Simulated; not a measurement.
Reactions of `FC[SiH2]CF`.

Calculated with an electronic-structure code (gas phase, PBE0-D4/def2-TZVP geometries, no zero-point term in ΔE). CCSD(T)/CBS adds triple-zeta CCSD(T) − MP2 to the extrapolated MP2 energy (def2 sets, frozen cores). This one scheme is used for every species. DFT in def2-TZVPP. For Br, Ge outer-core shells are correlated without core-valence functions, which leaves a few kJ/mol of doubt a bond. Scalar relativity is left out up to krypton. Each species was taken in one conformer, which may not be the lowest.

```csv
reaction,CCSD(T)/CBS(def2) (kcal/mol)
`FC[SiH2]CF` + `B[NH][GeH3]` → `B[N]([GeH3])CF` + `FC[SiH3]`,4.3
`FC[SiH2]CF` + `OBO` → `OBOCF` + `FC[SiH3]`,8.3
`FC[SiH2]CF` + `CCN` → `CCNCF` + `FC[SiH3]`,0.4
`FC[SiH2]CF` + HBr → `FC[SiH2]CBr` + H–F,-14.6
`FC[SiH2]CF` + `OB[SiH3]` → `FCOB[SiH3]` + `FC[SiH3]`,?
```

Fill in the missing values. (An estimate is asked.)

The program gave: `FC[SiH2]CF` + `OB[SiH3]` → `FCOB[SiH3]` + `FC[SiH3]`: +8.9 kcal/mol.

Largest T1 diagnostic: 0.014, for `OB[SiH3]`.

Wall-clock times of runs on species here: PBE0-D4/def2-TZVP vibrational analysis (9 runs), 1.2 s to 2.7 min each. They ran on 2 to 4 threads of various AMD EPYC and Arm Neoverse processors (where recorded). Some shared hosts; development build.
